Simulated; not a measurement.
Kinetic energies: the exact non-interacting value of the Kohn-Sham orbitals and orbital-free approximations, in hartree. Species: H 1s1; S+ [Ne] 3s2 3p3; Rg [Rn] 5f14 6d10 7s1; Bh [Rn] 5f14 6d5 7s2. Calculated with a radial shooting solver on a logarithmic mesh with Libxc functionals: non-relativistic Kohn-Sham, exchange-only PBE, spin-polarised, spherical densities, point nucleus. Every spin shell is full or empty, so the densities are truly spherical. Functionals are evaluated on that one density, not self-consistently.

\begin{tabular}{lrrrr}
functional & H & S+ & Rg & Bh \\ \hline
exact & 0.494320 & 397.029 & 40074.2 & 36732.4 \\
Thomas-Fermi & 0.44848 & 368.18 & 38414 & 35194 \\
TF + vW & 0.94280 & 609.65 & 51114 & 46980 \\
TF + vW/5 & 0.54734 & 416.48 & 40954 & 37551 \\
LC94 & 0.50136 & 397.77 & 40091 & 36749 \\
APBEK & 0.50079 & 398.27 & 40096 & 36753 \\
Thakkar & 0.50256 & 396.92 & 39730 & 36422 \\
Pearson & 0.47881 & 390.93 & 39777 & 36458 \\
LKT & 0.79734 & 518.84 & 45716 & 41976 \\
DePristo-Kress & 0.50261 & 397.35 & 39995 & 36661 \\
Ernzerhof & 0.52098 & 397.50 & 39896 & 36569 \\
\end{tabular}

Timing: 4 timed runs behind this took 0.05 to 0.34 s of wall time each, on one thread (processor not recorded).
